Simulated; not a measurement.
Nudged elastic band run: F2GeH6OSi

input.yaml

```yaml
crystal:
  periodic: [false, false, false]
  atoms:
    - { symbol: Ge, position_ang: [-0.370059, 0.520176, -0.104759] }
    - { symbol: O, position_ang: [-0.782619, 0.686444, 1.586834] }
    - { symbol: H, position_ang: [-0.250931, 0.120286, 2.167535] }
    - { symbol: F, position_ang: [1.283549, 0.969979, -0.357474] }
    - { symbol: H, position_ang: [-1.311921, 1.318587, -0.991612] }
    - { symbol: F, position_ang: [-0.386179, -1.166078, -0.532437] }
    - { symbol: Si, position_ang: [1.574512, -2.671781, 1.361549] }
    - { symbol: H, position_ang: [0.57161, -3.661131, 0.887905] }
    - { symbol: H, position_ang: [2.32146, -2.068332, 0.227587] }
    - { symbol: H, position_ang: [2.527359, -3.330751, 2.300079] }
    - { symbol: H, position_ang: [0.878519, -1.585897, 2.119192] }
basis:
  gaussian: { orbitals: def2-SVP }
hamiltonian:
  xc: b3lyp
  dispersion: d4
neb:
  order_check: false
  images: 5
  f_tol: 0.05
  max_iterations: 60
  final_atoms:
    - { symbol: Ge, position_ang: [0.54326407, -0.09908133, -0.19660212] }
    - { symbol: O, position_ang: [-0.50052967, -0.56044223, 2.36838164] }
    - { symbol: H, position_ang: [-1.26033318, -0.74686085, 1.7918875] }
    - { symbol: F, position_ang: [0.86693661, -0.0023117, -1.91484479] }
    - { symbol: H, position_ang: [0.69382139, 1.33886447, 0.32619478] }
    - { symbol: F, position_ang: [-1.18941261, -0.45521751, -0.19364315] }
    - { symbol: Si, position_ang: [1.68733492, -1.9852986, 0.7184394] }
    - { symbol: H, position_ang: [0.68134612, -3.06043195, 0.9395699] }
    - { symbol: H, position_ang: [2.72563884, -2.46572281, -0.23688353] }
    - { symbol: H, position_ang: [2.32970019, -1.59682029, 2.00287832] }
    - { symbol: H, position_ang: [-0.52246669, -1.23517521, 3.05902104] }
  initial_path:
    images:
      - { positions_ang: [[-0.370059, 0.520176, -0.104759], [-0.782619, 0.686444, 1.586834], [-0.250931, 0.120286, 2.167535], [1.283549, 0.969979, -0.357474], [-1.311921, 1.318587, -0.991612], [-0.386179, -1.166078, -0.532437], [1.574512, -2.671781, 1.361549], [0.57161, -3.661131, 0.887905], [2.32146, -2.068332, 0.227587], [2.527359, -3.330751, 2.300079], [0.878519, -1.585897, 2.119192]] }
      - { positions_ang: [[-0.25015624, 0.34611002, -0.06824523], [-0.53114953, 0.4500954, 1.76609173], [-0.47912577, -0.02743418, 2.26208191], [1.38178892, 0.65687847, -0.41863669], [-1.12719457, 1.2973835, -0.82959264], [-0.51514661, -1.23766686, -0.54645001], [1.50982148, -2.46610719, 1.18091247], [0.57564739, -3.5307976, 0.81824256], [2.41190881, -2.10306109, 0.1566391], [2.26620882, -2.84434838, 2.27398461], [0.8126973, -1.40955009, 2.06937119]] }
      - { positions_ang: [[-0.13025348, 0.17204404, -0.03173145], [-0.27968005, 0.2137468, 1.94534946], [-0.70732055, -0.17515436, 2.35662882], [1.48002884, 0.34377793, -0.47979938], [-0.94246814, 1.27618, -0.66757328], [-0.64411422, -1.30925573, -0.56046301], [1.44513095, -2.26043338, 1.00027593], [0.57968479, -3.4004642, 0.74858011], [2.50235762, -2.13779018, 0.0856912], [2.00505863, -2.35794576, 2.24789021], [0.7468756, -1.23320317, 2.01955038]] }
      - { positions_ang: [[-0.01035071, -0.00202194, 0.00478232], [-0.02821058, -0.02260179, 2.1246072], [-0.93551532, -0.32287454, 2.45117573], [1.57826875, 0.0306774, -0.54096207], [-0.7577417, 1.25497651, -0.50555392], [-0.77308183, -1.38084459, -0.57447602], [1.38044043, -2.05475957, 0.8196394], [0.58372218, -3.2701308, 0.67891767], [2.59280643, -2.17251927, 0.0147433], [1.74390845, -1.87154314, 2.22179582], [0.68105391, -1.05685626, 1.96972957]] }
      - { positions_ang: [[0.17418755, -0.03437507, -0.06234582], [-0.18565027, -0.20188194, 2.20586534], [-1.04378794, -0.46420331, 2.23141298], [1.34115804, 0.01968103, -0.99892297], [-0.27388734, 1.28293916, -0.22830435], [-0.91185876, -1.07230223, -0.44753173], [1.48273859, -2.03160591, 0.78590607], [0.61626349, -3.20023118, 0.76580174], [2.6370839, -2.27025378, -0.06913231], [1.93917236, -1.77996885, 2.14882332], [0.27988037, -1.11629591, 2.33282673]] }
      - { positions_ang: [[0.35872581, -0.0667282, -0.12947397], [-0.34308997, -0.38116209, 2.28712349], [-1.15206056, -0.60553208, 2.01165024], [1.10404732, 0.00868466, -1.45688388], [0.20996702, 1.31090182, 0.04894522], [-1.05063568, -0.76375987, -0.32058744], [1.58503676, -2.00845225, 0.75217274], [0.64880481, -3.13033157, 0.85268582], [2.68136137, -2.3679883, -0.15300792], [2.13443628, -1.68839457, 2.07585082], [-0.12129316, -1.17573556, 2.69592389]] }
      - { positions_ang: [[0.54326407, -0.09908133, -0.19660212], [-0.50052967, -0.56044223, 2.36838164], [-1.26033318, -0.74686085, 1.7918875], [0.86693661, -0.0023117, -1.91484479], [0.69382139, 1.33886447, 0.32619478], [-1.18941261, -0.45521751, -0.19364315], [1.68733492, -1.9852986, 0.7184394], [0.68134612, -3.06043195, 0.9395699], [2.72563884, -2.46572281, -0.23688353], [2.32970019, -1.59682029, 2.00287832], [-0.52246669, -1.23517521, 3.05902104]] }
```

Run as:

```bash
$ dft run input.yaml --threads 4 --pin off --max-ram 5120MiB --backend cpu --events-out ev --progress --plain --runs-dir out
```

Output, in part (warnings, iteration lines, the closing report on the highest movable image, with atoms numbered from 0):

```
NEB end point (image 0): max|allowed force component| = 1.830e-2 eV/Å (the criterion of neb.relax_end_points is 1.000e-2)
NEB end point (image 6): max|allowed force component| = 1.509e-2 eV/Å (the criterion of neb.relax_end_points is 1.000e-2)
NEB iter   1: max|band force component| = 3.066e1 eV/Å  barrier→ = 6.6186 eV  barrier← = 6.4944 eV  Δτ_max = 0.2000 Å  (180 SCF iters)
NEB iter   2: max|band force component| = 4.693e0 eV/Å  barrier→ = 3.4494 eV  barrier← = 3.3252 eV  Δτ_max = 0.2000 Å  (160 SCF iters)
NEB iter   3: max|band force component| = 2.407e0 eV/Å  barrier→ = 2.6981 eV  barrier← = 2.5739 eV  Δτ_max = 0.1997 Å  (151 SCF iters)
NEB iter   4: max|band force component| = 3.773e0 eV/Å  barrier→ = 2.3505 eV  barrier← = 2.2263 eV  Δτ_max = 0.1000 Å  (150 SCF iters)
NEB iter   5: max|band force component| = 2.091e0 eV/Å  barrier→ = 1.8052 eV  barrier← = 1.6809 eV  Δτ_max = 0.1006 Å  (140 SCF iters)
NEB iter   6: max|band force component| = 1.107e0 eV/Å  barrier→ = 1.6479 eV  barrier← = 1.5237 eV  Δτ_max = 0.1001 Å  (143 SCF iters)
NEB iter   7: max|band force component| = 7.991e-1 eV/Å  barrier→ = 1.8498 eV  barrier← = 1.7256 eV  Δτ_max = 0.0986 Å  (145 SCF iters)
NEB iter   8: max|band force component| = 1.077e0 eV/Å  barrier→ = 1.8182 eV  barrier← = 1.6940 eV  CI = image 2  Δτ_max = 0.1964 Å  (146 SCF iters)
NEB iter   9: max|band force component| = 1.257e0 eV/Å  barrier→ = 1.7928 eV  barrier← = 1.6686 eV  CI = image 2  Δτ_max = 0.1944 Å  (149 SCF iters)
NEB iter  10: max|band force component| = 1.420e0 eV/Å  barrier→ = 1.9645 eV  barrier← = 1.8403 eV  CI = image 2  Δτ_max = 0.1928 Å  (144 SCF iters)
NEB iter  11: max|band force component| = 2.559e0 eV/Å  barrier→ = 2.5719 eV  barrier← = 2.4477 eV  CI = image 2  Δτ_max = 0.1987 Å  (141 SCF iters)
NEB iter  12: max|band force component| = 2.060e0 eV/Å  barrier→ = 2.8097 eV  barrier← = 2.6855 eV  CI = image 2  Δτ_max = 0.1947 Å  (141 SCF iters)
NEB iter  13: max|band force component| = 2.202e0 eV/Å  barrier→ = 3.2013 eV  barrier← = 3.0771 eV  CI = image 2  Δτ_max = 0.2000 Å  (145 SCF iters)
NEB iter  14: max|band force component| = 1.206e0 eV/Å  barrier→ = 2.7759 eV  barrier← = 2.6517 eV  CI = image 2  Δτ_max = 0.2000 Å  (143 SCF iters)
NEB iter  15: max|band force component| = 6.923e-1 eV/Å  barrier→ = 2.6103 eV  barrier← = 2.4861 eV  CI = image 2  Δτ_max = 0.1099 Å  (140 SCF iters)
NEB iter  16: max|band force component| = 5.197e-1 eV/Å  barrier→ = 2.5663 eV  barrier← = 2.4421 eV  CI = image 2  Δτ_max = 0.1512 Å  (140 SCF iters)
NEB iter  17: max|band force component| = 3.927e-1 eV/Å  barrier→ = 2.5504 eV  barrier← = 2.4262 eV  CI = image 2  Δτ_max = 0.0833 Å  (139 SCF iters)
NEB iter  18: max|band force component| = 1.661e-1 eV/Å  barrier→ = 2.5413 eV  barrier← = 2.4171 eV  CI = image 2  Δτ_max = 0.1307 Å  (139 SCF iters)
NEB iter  19: max|band force component| = 1.235e-1 eV/Å  barrier→ = 2.5346 eV  barrier← = 2.4104 eV  CI = image 2  Δτ_max = 0.1336 Å  (141 SCF iters)
NEB iter  20: max|band force component| = 1.166e-1 eV/Å  barrier→ = 2.5320 eV  barrier← = 2.4078 eV  CI = image 2  Δτ_max = 0.1428 Å  (139 SCF iters)
NEB iter  21: max|band force component| = 1.561e-1 eV/Å  barrier→ = 2.5313 eV  barrier← = 2.4070 eV  CI = image 2  Δτ_max = 0.0723 Å  (145 SCF iters)
NEB iter  22: max|band force component| = 1.341e-1 eV/Å  barrier→ = 2.5309 eV  barrier← = 2.4067 eV  CI = image 2  Δτ_max = 0.0720 Å  (129 SCF iters)
NEB iter  23: max|band force component| = 1.327e-1 eV/Å  barrier→ = 2.5308 eV  barrier← = 2.4065 eV  CI = image 2  Δτ_max = 0.0720 Å  (133 SCF iters)
NEB iter  24: max|band force component| = 8.056e-2 eV/Å  barrier→ = 2.5306 eV  barrier← = 2.4063 eV  CI = image 2  Δτ_max = 0.0619 Å  (126 SCF iters)
NEB iter  25: max|band force component| = 7.038e-2 eV/Å  barrier→ = 2.5304 eV  barrier← = 2.4061 eV  CI = image 2  Δτ_max = 0.0689 Å  (129 SCF iters)
NEB iter  26: max|band force component| = 3.219e-2 eV/Å  barrier→ = 2.5302 eV  barrier← = 2.4060 eV  CI = image 2  Δτ_max = 0.0000 Å  (269 SCF iters)
Total energy: -71960.71480530 eV, -2644.5074923704 hartree
Atom 0 at     0.063562    -0.045174     0.051630 Å, force     0.006161     0.003020     0.004944 eV/Å
Atom 1 at    -0.165617     0.131255     1.999999 Å, force    -0.013770    -0.022451    -0.004187 eV/Å
Atom 2 at    -1.064644     0.161154     2.380834 Å, force     0.003654     0.008600     0.007402 eV/Å
Atom 3 at     1.612217     0.614804    -0.384420 Å, force     0.007827     0.005246    -0.001796 eV/Å
Atom 4 at    -0.960138     1.025068    -0.349481 Å, force     0.000989     0.003453    -0.001066 eV/Å
Atom 5 at    -0.467759    -1.365022    -0.983468 Å, force    -0.007627    -0.010346    -0.006756 eV/Å
Atom 6 at     1.432987    -2.295053     1.051900 Å, force     0.003621    -0.001294    -0.003848 eV/Å
Atom 7 at     0.573034    -3.515017     1.094867 Å, force     0.001214     0.003576     0.001507 eV/Å
Atom 8 at     2.217581    -2.295409    -0.214212 Å, force    -0.002671    -0.001186     0.002355 eV/Å
Atom 9 at     2.409840    -2.357419     2.186365 Å, force     0.000130     0.000324    -0.001538 eV/Å
Atom 10 at     0.404237    -0.927685     1.830387 Å, force     0.000473     0.011058     0.002984 eV/Å
Dipole moment:    -0.610895     0.238985     0.495421 e Å
```

The run converged. Neighbouring images differ by up to 2.3 eV, so the band resolves the path poorly. A vibrational analysis at the climbing image gives one clearly imaginary mode, 1451i cm⁻¹, and a faint second one (27i cm⁻¹) that may be numerical noise or a soft torsion: probably a first-order saddle point. The orbitals stay closed-shell, which can raise the energy where a bond breaks towards radicals; this wasn't checked here.

Final band (atoms are numbered from 1 in the order of the input):

| image | path coordinate (Å) | energy (eV) | Ge1–O2 (Å) | Si7–H11 (Å) | Ge1–Si7 (Å) |
| --- | --- | --- | --- | --- | --- |
| 0 | 0.00 | 0.00 | 1.75 | 1.50 | 4.01 |
| 1 | 1.39 | 0.24 | 1.76 | 1.49 | 3.56 |
| 2 | 2.78 | 2.53 | 1.97 | 1.88 | 2.82 |
| 3 | 4.58 | 0.48 | 2.64 | 2.79 | 2.40 |
| 4 | 6.39 | 0.31 | 3.15 | 3.32 | 2.39 |
| 5 | 8.19 | 0.25 | 2.91 | 3.34 | 2.39 |
| 6 | 10.00 | 0.12 | 2.81 | 3.31 | 2.39 |

Run time: 4.3 min on 4 threads of Arm Neoverse V2 (shared host), peak memory 0.31 GiB.
